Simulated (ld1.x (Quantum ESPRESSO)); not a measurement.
# How hard is this magnesium (Mg) TM potential?

```json
{
  "Element": "magnesium",
  "Generator": "ld1.x (Quantum ESPRESSO) 7.5",
  "Type": "norm-conserving Troullier–Martins (Kleinman–Bylander form)",
  "Functional": "LDA (PZ)",
  "Relativity": "scalar-relativistic",
  "Frozen core": "[He]",
  "Valence charge": "10",
  "Reference configuration": "2s2 2p6 3s1 3p0 (charge +1)",
  "Partial waves": "2s (bound): rc 1.05 bohr; 2p (bound): rc 0.85 bohr",
  "Local potential": "all-electron potential smoothed inside 0.70 bohr (lloc = -1)",
  "Core correction": "none"
}
```

Occupied shells without a wave of their own: 3s. They enter only through the test configuration that unscreens the potential.

The pseudo-atom Hamiltonian at the reference potential is diagonalised in spherical Bessel functions j_l(qr) that vanish at 20 bohr, with q² up to the cutoff. All-electron valence levels (Ry): 2s -6.4972, 3s -0.8472, 2p -4.1023, 3p -0.5265.

Task: How do the lowest levels (Ry) of each channel move with the cutoff, and are there ghosts?

Result:

```json
{"cutoff (Ry)": "8", "s #1": "-5.1735", "s #2": "-0.7136", "p #1": "-1.0772", "p #2": "-0.2708", "p #3": "-0.0936", "d #1": "-0.2058", "d #2": "-0.0692", "f #1": "-0.0544", "Σ f·Δε (mRy)": "20936.9"}
{"cutoff (Ry)": "15", "s #1": "-6.0785", "s #2": "-0.8021", "p #1": "-1.4670", "p #2": "-0.3292", "p #3": "-0.1109", "d #1": "-0.2070", "d #2": "-0.0697", "f #1": "-0.0544", "Σ f·Δε (mRy)": "16699.7"}
{"cutoff (Ry)": "25", "s #1": "-6.4375", "s #2": "-0.8432", "p #1": "-1.8970", "p #2": "-0.3776", "p #3": "-0.1232", "d #1": "-0.2076", "d #2": "-0.0700", "f #1": "-0.0544", "Σ f·Δε (mRy)": "13360.7"}
{"cutoff (Ry)": "35", "s #1": "-6.4893", "s #2": "-0.8511", "p #1": "-2.2916", "p #2": "-0.4130", "p #3": "-0.1319", "d #1": "-0.2077", "d #2": "-0.0701", "f #1": "-0.0544", "Σ f·Δε (mRy)": "10881.2"}
{"cutoff (Ry)": "50", "s #1": "-6.4923", "s #2": "-0.8522", "p #1": "-2.7720", "p #2": "-0.4488", "p #3": "-0.1404", "d #1": "-0.2078", "d #2": "-0.0701", "f #1": "-0.0544", "Σ f·Δε (mRy)": "7992.0"}
{"cutoff (Ry)": "70", "s #1": "-6.4951", "s #2": "-0.8522", "p #1": "-3.3009", "p #2": "-0.4824", "p #3": "-0.1483", "d #1": "-0.2079", "d #2": "-0.0701", "f #1": "-0.0544", "Σ f·Δε (mRy)": "4813.1"}
{"cutoff (Ry)": "100", "s #1": "-6.4970", "s #2": "-0.8522", "p #1": "-3.8344", "p #2": "-0.5119", "p #3": "-0.1553", "d #1": "-0.2079", "d #2": "-0.0701", "f #1": "-0.0544", "Σ f·Δε (mRy)": "1607.9"}
{"cutoff (Ry)": "140", "s #1": "-6.4971", "s #2": "-0.8522", "p #1": "-4.0559", "p #2": "-0.5232", "p #3": "-0.1579", "d #1": "-0.2079", "d #2": "-0.0702", "f #1": "-0.0544", "Σ f·Δε (mRy)": "278.7"}
{"cutoff (Ry)": "180", "s #1": "-6.4972", "s #2": "-0.8522", "p #1": "-4.0981", "p #2": "-0.5253", "p #3": "-0.1584", "d #1": "-0.2079", "d #2": "-0.0702", "f #1": "-0.0544", "Σ f·Δε (mRy)": "25.3"}
{"cutoff (Ry)": "260", "s #1": "-6.4972", "s #2": "-0.8522", "p #1": "-4.1015", "p #2": "-0.5255", "p #3": "-0.1585", "d #1": "-0.2079", "d #2": "-0.0702", "f #1": "-0.0544", "Σ f·Δε (mRy)": "5.1"}
{"cutoff (Ry)": "400", "s #1": "-6.4972", "s #2": "-0.8522", "p #1": "-4.1023", "p #2": "-0.5256", "p #3": "-0.1585", "d #1": "-0.2079", "d #2": "-0.0702", "f #1": "-0.0544", "Σ f·Δε (mRy)": "0.0"}
```

Result: no extra level below or beside the all-electron valence levels (s, p, d, f tested); 10 mRy is reached at 200 Ry and 1 mRy at over 300 Ry.

Cost: the calculation behind this took 1.2 s on one thread (processor not recorded).
